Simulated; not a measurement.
Species: Cm2+. Configuration: [Rn] 5f7.5 7s0.5 (fractional occupations, a model configuration). All-electron calculation, scalar-relativistic Kohn-Sham, PBE, spin-polarised, spherical densities, finite nucleus; open shells are filled with parallel spins first (spin-orbit coupling, left out, can overturn this in heavy ions); Fermi nuclear charge, rms radius 5.8153 fm. Program: a radial shooting solver on a logarithmic mesh with Libxc functionals.

Radial electron density D(r) = 4 pi r^2 rho(r):

r (bohr)   D(r) (e/bohr)  spin D(r)
0.0007132          17.98   0.000246
0.0009821          27.05   0.000364
0.001342           39.45   0.000520
0.001833           56.01   0.000716
0.002524           77.26   0.000937
0.003449           100.6    0.00112
0.004711           122.8    0.00118
0.006488           138.0   0.000963
0.008864           139.7   0.000401
0.01211            129.8  -0.000364
0.01668            122.9  -0.000831
0.02278            139.9  -0.000546
0.03112            176.4  -0.000484
0.04286            189.7   -0.00218
0.05856            161.2    0.00572
0.08               156.9     0.0820
0.1102             185.4      0.380
0.1505             147.9       1.01
0.2056             117.2       1.58
0.2831             135.6       1.04
0.3868             84.21   -0.00143
0.5285             47.09       1.32
0.7278             40.57       4.96
0.9942             23.77       6.22
1.358              13.71       4.09
1.871              6.454       1.55
2.555              1.806      0.528
3.491             0.3718      0.232
4.808            0.06668     0.0619
6.568           0.005704    0.00564
8.973          0.0001085   0.000108

D(r) has 4 maxima, at r = 0.00786, 0.0399, 0.112, 0.272 bohr, and minima at 0.0162, 0.0704, 0.196 bohr, inside which lie 1.83, 10.80, 30.20 electrons.

Timing: the calculation behind this took 0.36 s of wall time on one thread (processor not recorded).
